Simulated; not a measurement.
Species: Rb V. Configuration: [Ar] 3d10 4s1.75 4p3.25 (fractional occupations, a model configuration).

Calculated with a radial shooting solver on a logarithmic mesh with Libxc functionals: Dirac Kohn-Sham, PBE, spin-unpolarised, spherical densities, finite nucleus; open shells fill j = l - 1/2 first; Fermi nuclear charge, rms radius 4.2036 fm.

Energy parts (eV):
| part | energy |
|---|---|
| total | -80999.782 |
| kinetic | 83312.807 |
| electron-nucleus | -193878.470 |
| Hartree | 32265.594 |
| exchange-correlation | -2699.712 |

Orbitals (lengths in bohr, moments of r in powers of bohr):
| orbital | occ. | eigenvalue (eV) | <r> | <1/r> |
|---|---|---|---|---|
| 1s1/2 | 2 | -15081.88 | 0.04029 | 37.88 |
| 2s1/2 | 2 | -2060.465 | 0.1775 | 8.504 |
| 2p1/2 | 2 | -1873.881 | 0.1522 | 8.474 |
| 2p3/2 | 4 | -1813.078 | 0.1563 | 8.162 |
| 3s1/2 | 2 | -350.4275 | 0.5099 | 2.826 |
| 3p1/2 | 2 | -283.5320 | 0.5108 | 2.714 |
| 3p3/2 | 4 | -274.3756 | 0.5212 | 2.640 |
| 3d3/2 | 4 | -157.3035 | 0.5204 | 2.410 |
| 3d5/2 | 6 | -155.7425 | 0.5241 | 2.390 |
| 4s1/2 | 1.75 | -78.5604 | 1.360 | 0.9885 |
| 4p1/2 | 2 | -61.3963 | 1.500 | 0.8853 |
| 4p3/2 | 1.25 | -60.2151 | 1.524 | 0.8685 |
| 4d3/2 | 0 | -35.3841 | 1.980 | 0.6555 |
| 4d5/2 | 0 | -35.2509 | 1.988 | 0.6528 |
| 5s1/2 | 0 | -30.0431 | 2.964 | 0.4491 |

The highest occupied level is 4p3/2 at -60.215 eV. Summed over all electrons, <r^2> = 18.13 bohr^2, which gives a Langevin (diamagnetic) susceptibility term of -14.4 x 10^-6 cm^3/mol. The density falls to 0.001 e/bohr^3 at r = 3.04 bohr.

Cost: the run behind this took 0.1 s (wall time) on one thread (processor not recorded).
